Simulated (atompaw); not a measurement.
curium (Cm): PAW (atompaw) pseudisation with LDA (PW92), scalar-relativistic reference atom.

atompaw 4.2.0.5 input, output lines left out:

```
Cm 96
LDA-PW scalarrelativistic loggrid 2001 logderivrange -6 5 276
7 7 6 5 0 0
7 0 1
7 1 1
6 2 1
5 3 7
0 0 0
c
c
c
c
c
v
v
c
c
c
c
v
v
c
c
c
v
c
v
3
2.55 2.15 2.00 2.45
n
n
y
0.5
n
y
0.55
n
bloechl besselshape
4 0.5 troulliermartins
```

- Cutoffs needed: 70 Ry and 80 Ry (the cutoffs (Ry, on a coarse ladder) from which the occupation-weighted sum of valence levels, in a spherical-Bessel basis at the reference potential, stays within 10 and 1 mRy of its value at 400 Ry)
- Ghost test: ghost state, extra bound levels that the all-electron valence spectrum of the same l lacks: s at -20.6 eV; a true bound ghost makes a file unfit for plane-wave use (spherical-Bessel basis up to 400 Ry, 20 bohr box)
- Lowest eigenvalue of the overlap operator: 0.00 (d channel)
- Overlap eigenvalues printed by atompaw (projector basis): 0.0125, 0.0173, 0.0941, 0.819, 1.3, 2.25, 3.34, 5.66
- Share of each valence orbital outside the PAW sphere: 6s 1 %, 7s 84 %, 6p 7 %, 7p 96 %, 6d 56 %, 5f 3 %

The atompaw run behind this took 11 s on one thread (processor not recorded).
